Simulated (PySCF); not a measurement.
C₄H₅, SMILES C=[C]C=C, multiplicity 2.

Geometry optimised at r2SCAN-D4/def2-SVP. The isomer is the one that the SMILES or the coordinates give; other isomers of the formula were not compared. The values are those of a single conformer.

Two levels are set side by side: PBE/def2-TZVPD (PySCF) and ωB97X/def2-TZVPD (PySCF). Same geometry, gas phase. Differences are taken from unrounded values.

| quantity | ωB97X |
|---|---|
| α-spin orbital gap (eV) | 9.65 |
| β-spin orbital gap (eV) | 10.36 |
| dipole moment (D) | 0.10 |
| mean polarisability (bohr³) | 56.5 |

Question: What does PBE give, and how far is it from ωB97X? (The exact figures need the calculation; the answer reports its results.)

Answer: 
```csv
quantity,PBE,PBE minus ωB97X
α-spin orbital gap (eV),3.45,-6.21
β-spin orbital gap (eV),3.60,-6.76
dipole moment (D),0.17,0.07
mean polarisability (bohr³),58.7,2.2
```

PBE's more diffuse valence density responds more strongly to a field. Differences between two approximate levels are no errors against the true value.

Rough cost on one machine, each run with all the roots and properties that it gave: ωB97X against PBE within a factor of 2.
